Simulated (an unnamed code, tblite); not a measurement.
Removing and adding an electron: Ti(C5H4I)Cl3 (C₅H₄Cl₃ITi). Total charge 0; singlet. Geometry: PBE-D4/def2-SVP. The unnamed code, gas phase; energy differences of separate SCF runs; the oxidised species was run as a doublet alone; the reduced species was run as a doublet alone.

Cartesian coordinates in Å:
```
Ti -0.359 0.089 -1.193
C -0.069 -1.104 0.843
I -0.660 -3.106 0.939
C -0.901 0.022 1.125
C -0.127 1.191 0.886
C 1.177 0.787 0.465
C 1.218 -0.634 0.438
H -1.953 -0.017 1.427
H -0.487 2.224 0.961
H 1.990 1.457 0.163
H 2.060 -1.260 0.126
Cl 0.656 -1.381 -2.503
Cl -0.024 2.032 -2.205
Cl -2.521 -0.299 -1.474
```

In the def2 sets I takes a core potential; there is no spin–orbit coupling. The xTB rows come from tblite.

Task: Estimate orbital energies and vertical ionisation energies and electron affinities at: GFN1-xTB; GFN2-xTB; PBE-D4/def2-TZVP; PBE0-D4/def2-TZVP; r2SCAN0-D4/def2-TZVP.

Result: 
```json
{"level": "GFN1-xTB", "−HOMO (eV)": "11.85", "vertical IE (eV)": "14.30", "−LUMO (eV)": "10.43", "vertical EA (eV)": "7.99", "HOMO–LUMO gap (eV)": "1.41", "IE − EA (eV)": "6.31", "remarks": "–"}
{"level": "GFN2-xTB", "−HOMO (eV)": "11.31", "vertical IE (eV)": "13.59", "−LUMO (eV)": "9.48", "vertical EA (eV)": "7.04", "HOMO–LUMO gap (eV)": "1.83", "IE − EA (eV)": "6.55", "remarks": "–"}
{"level": "PBE-D4/def2-TZVP", "−HOMO (eV)": "6.35", "vertical IE (eV)": "8.65", "−LUMO (eV)": "3.87", "vertical EA (eV)": "1.45", "HOMO–LUMO gap (eV)": "2.48", "IE − EA (eV)": "7.20", "remarks": "HOMO above zero (-1 doublet)"}
{"level": "PBE0-D4/def2-TZVP", "−HOMO (eV)": "7.42", "vertical IE (eV)": "9.01", "−LUMO (eV)": "3.02", "vertical EA (eV)": "1.96", "HOMO–LUMO gap (eV)": "4.40", "IE − EA (eV)": "7.05", "remarks": "–"}
{"level": "r2SCAN0-D4/def2-TZVP", "−HOMO (eV)": "7.58", "vertical IE (eV)": "9.09", "−LUMO (eV)": "3.00", "vertical EA (eV)": "2.14", "HOMO–LUMO gap (eV)": "4.58", "IE − EA (eV)": "6.96", "remarks": "–"}
```

   A HOMO above zero means that the electron is unbound at that level or that self-interaction error raises the level; the energy of removing that electron tells which. Raw xTB energy differences between charge states are shifted by several eV; the methods need an empirical correction for them. Sets without diffuse functions give affinities that are too small.

Wall time of the runs with 14 atoms in the input: PBE-D4/def2-TZVP single point in the unnamed code (3 runs), 21 s to 2.3 min each on 6 threads; PBE0-D4/def2-TZVP single point in the unnamed code (3 runs), 48 s to 4.5 min each on 6 threads; r2SCAN0-D4/def2-TZVP single point in the unnamed code (3 runs), 55 s to 6.4 min each on 6 threads. They ran on AMD EPYC. The times give a sense of scale, and aren't a controlled comparison. The hosts were shared, and the unnamed code was a development build.
